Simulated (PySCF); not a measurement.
Radial density of Ra (radium, neutral)

UHF, [Rn] 7p2, high-spin 3P determinant (an excited configuration). Computed with PySCF 2.14 in aug-cc-pVTZ-X2C, with the spin-free X2C one-electron Hamiltonian (Gaussian nucleus).

```
r (bohr)  4πr²ρ (e/bohr)  4πr²(ρα − ρβ)
  0.0181           109.6         0.0014
  0.0305           143.4         0.0024
  0.0513           165.7         0.0006
  0.0863           135.1         0.0019
   0.145           153.1         0.0023
   0.244           98.43         0.0062
   0.410           86.22         0.0000
   0.690           34.30         0.0190
    1.16           14.72         0.0167
    1.95           5.799         0.0396
    3.29          0.8049         0.0710
    5.53          0.4051         0.4001
    9.30          0.1348         0.1348
    15.6        0.002581         0.0026
```

Densities and radii are taken from the X2C orbitals without a picture-change correction, which distorts them close to the nucleus.

Spin-orbit coupling is strong in this species (close to jj coupling), so the high-spin LS determinant is a model state, not a physical level.
